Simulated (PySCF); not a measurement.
## Substituent chemical shifts

Parent skeleton `[CH2:1]1[CH2:2][O:3][SiH2:4][CH2:5]1`; one hydrogen on atom 4 is replaced by X. Hydrogens on one atom are averaged.

[PySCF 2.14.0 with density-fitted response routines: GIAO PBE0/pcSseg-1 shieldings; PBE0-D3(BJ)/def2-SVP geometry; one conformer; isolated molecule; non-relativistic Hamiltonian]

δ = σ(ref) − σ, references computed at the same level: ¹³C, ²⁹Si, ¹H vs TMS; H2O for ¹⁷O.

Parent (X = H): C1 29.2, C2 70.2, O3 35.2, Si4 5.8, C5 9.3, H(C1) 1.75, H(C2) 3.86, H(Si4) 4.94, H(C5) 0.91 ppm. Effects are Δδ = δ(X) − δ(H), positive for deshielding.

Known members:
| X | C1 | C2 | O3 | Si4 | C5 | H(C1) | H(C2) | H(Si4) | H(C5) |
| --- | --- | --- | --- | --- | --- | --- | --- | --- | --- |
| CH2F | -0.8 | +0.0 | +7.8 | +9.5 | +0.0 | +0.00 | -0.03 | +0.09 | +0.06 |

Four more derivatives gave (Δδ, ppm):
| compound | C1 | C2 | O3 | Si4 | C5 | H(C1) | H(C2) | H(Si4) | H(C5) |
| --- | --- | --- | --- | --- | --- | --- | --- | --- | --- |
| 1 | -1.5 | -1.0 | +42.3 | -1.9 | +1.2 | +0.00 | -0.01 | -0.03 | -0.35 |
| 2 | +0.9 | -0.3 | +14.5 | +26.4 | +2.1 | -0.02 | -0.02 | -0.27 | -0.21 |
| 3 | +0.4 | +0.9 | +20.1 | -7.3 | +1.3 | -0.02 | +0.12 | +0.02 | +0.11 |
| 4 | -0.2 | -1.1 | +36.7 | +7.1 | +3.6 | -0.06 | +0.01 | +0.31 | -0.02 |

Question: Their substituents are COOCH3, OC2H5, OCOCH3, cPent. Which is which?

Answer: 1: X = OC2H5 (CCO[Si@H]1CCCO1); 2: X = cPent (C1CCC([Si@H]2CCCO2)C1); 3: X = COOCH3 (COC(=O)[Si@@H]1CCCO1); 4: X = OCOCH3 (CC(=O)O[Si@@H]1CCCO1).

Experimental scales use liquid or dissolved standards, which lie at an offset from isolated H2O (liquid H2O: subtract about 36 ppm).

Cost: 6 timed runs behind this (PBE0/pcSseg-1 NMR shielding; inputs of 13 to 26 atoms) took 12 to 67 s of wall time each (median 40 s), on one thread of AMD EPYC 7R43 or Arm Neoverse V1 (where recorded). Some hosts were shared with other jobs, which can slow a run.
